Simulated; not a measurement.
Values are calculated unless marked as measured or tabulated.
Polarisability of neutral francium, [Rn] 7s1, at imaginary frequency. Code: a radial shooting solver on a logarithmic mesh with Libxc functionals. Model: scalar-relativistic Kohn-Sham, exchange-only LDA, spin-unpolarised, spherical densities, finite nucleus; Fermi nuclear charge, rms radius 5.6951 fm. Response by self-consistent Sternheimer equations with the Hartree and adiabatic exchange-only LDA kernel, the relativistic mass of each level held fixed and spin-orbit coupling left out.

| w (hartree) | alpha1(iw) (bohr^3) | alpha2(iw) (bohr^5) |
|---|---|---|
| 0.00266 | 348.2 | 13910 |
| 0.0143 | 329.0 | 13330 |
| 0.0360 | 253.6 | 10850 |
| 0.0697 | 151.8 | 6850 |
| 0.118 | 83.08 | 3637 |
| 0.186 | 48.30 | 1850 |
| 0.280 | 30.87 | 959.1 |
| 0.413 | 20.81 | 512.5 |
| 0.605 | 13.91 | 277.6 |
| 0.892 | 8.808 | 147.4 |
| 1.35 | 5.178 | 73.77 |
| 2.12 | 2.800 | 33.26 |
| 3.59 | 1.331 | 12.76 |
| 6.94 | 0.4870 | 3.734 |
| 17.5 | 0.1110 | 0.6305 |

Static values: alpha1 = 348.9 bohr^3 (51.71 angstrom^3; uncoupled 478.9), alpha2 = 13930 bohr^5, alpha3 = 694300 bohr^7. C6 = 5881, C8 = 1212000, triple-dipole C9 = 1442000 atomic units. One-pole (London) frequency 4 C6 / (3 alpha1^2) = 0.064 hartree, against 0.061 for minus the highest occupied eigenvalue. Recommended static value: 317.8 bohr^3 (Schwerdtfeger and Nagle, 2023 table).

Beside tabulated values, note that spin-unpolarised runs miss the spin-polarisation part of the exchange energy of open shells.

The run behind this needed 2.1 s (wall time) on one thread (processor not recorded).
